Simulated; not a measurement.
Someone proposes this structure and relaxes it. C2H8F2Si2 (intended: SMILES FC[SiH]([SiH3])CF), torsions set: F1-C2-Si3-Si4 = 60 deg, Si4-Si3-C5-F6 = 60 deg, C2-Si3-Si4-H10 = -60 deg.

```xyz
14

F     -0.7154     2.5923    -0.1523
C     -1.0921     1.3927     0.4200
Si    -0.2867    -0.0180    -0.5004
Si     1.9340     0.1912    -0.3921
C     -0.7971    -1.6406     0.2694
F     -0.3968    -1.6726     1.5914
H     -0.7716     1.3724     1.4819
H     -2.1950     1.2871     0.3645
H     -0.7124     0.0094    -1.9073
H      2.3336     1.4675    -1.0029
H      2.3583     0.1606     1.0153
H      2.5610    -0.9216    -1.1203
H     -1.9002    -1.7438     0.2147
H     -0.3197    -2.4766    -0.2819
```
Charge 0, spin multiplicity 1.

Task: What does the optimisation end at, by PBE0/def2-TZVP, restricted?

Result: After 13 energy evaluations the energy has fallen by 16.64 kJ/mol and the intended bonds are there. The end point (C1): minimum. The set torsions now read 50, 57, -70°.

Final geometry:
```xyz
14

F     -0.6545     2.6252     0.0550
C     -1.1488     1.3863     0.4513
Si    -0.2889    -0.0114    -0.5098
Si     2.0407     0.2303    -0.4232
C     -0.8441    -1.6647     0.2523
F     -0.3962    -1.7636     1.5678
H     -0.9775     1.2769     1.5272
H     -2.2308     1.3832     0.2809
H     -0.7642    -0.0140    -1.9236
H      2.4677     1.4095    -1.2205
H      2.4937     0.4017     0.9822
H      2.6829    -0.9871    -0.9902
H     -1.9358    -1.7574     0.2605
H     -0.4444    -2.5148    -0.3100
```

Another start of this set ends 2.68 kJ/mol lower at this level (same bonds; that end against this one: another conformation, F–C–Si–Si torsions -54/-179° against 50/57°; C1). Bonds are judged by distance (1.2 times the sum of covalent radii, 1.32 for bridging hydrogen, 1.5 where pieces are held stiffly; atoms across a flat four-ring of two O, N, S or halogen bridges, and doubly bridged s-block atoms, are not joined).
